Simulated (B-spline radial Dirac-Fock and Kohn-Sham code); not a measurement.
**Np¹⁶⁺: scattering cross sections and density moments**

System: neptunium as Np¹⁶⁺ in the configuration 1s2 2s2 2p6 3s2 3p6 3d10 4s2 4p6 4d10 4f14 5s2 5p6 5d9.

Level of theory: relativistic Hartree-Fock (Dirac-Fock) wave functions, averaged over the configuration; a radial B-spline solver.

```
Sum of ⟨r⟩                          : 26.84 bohr
Sum of ⟨r²⟩                         : 15.80 bohr²
Sum of ⟨1/r⟩                        : 791.14 per bohr
Langevin diamagnetic susceptibility : -12.5 × 10⁻⁶ cm³/mol
Lamb shielding (α²/3)Σ⟨1/r⟩         : 14040 ppm
```

Coherent scattering is the Thomson cross section weighted by f₀², without anomalous dispersion; incoherent scattering is Klein-Nishina weighted by S. The Lamb formula is the non-relativistic shielding expression. Electron correlation is left out. A dash stands where the photon energy is too low for the approximation behind that column; near and below the binding energies the other columns are rough too.

```csv
hν (keV),coherent (b),incoherent (b),incoherent per electron (b)
1,3906,–,–
5,3182,3.800,0.0493
8.0478,2483,7.189,0.0934
10,2114,9.245,0.120
17.4793,1240,15.65,0.203
50,307.3,27.27,0.354
200,30.42,28.15,0.366
500,5.671,21.49,0.279
```

Incoherent scattering overtakes coherent scattering between 200 and 500 keV.

Values without a named source are computed, but for edge energies of neutral atoms, which are taken from tables.
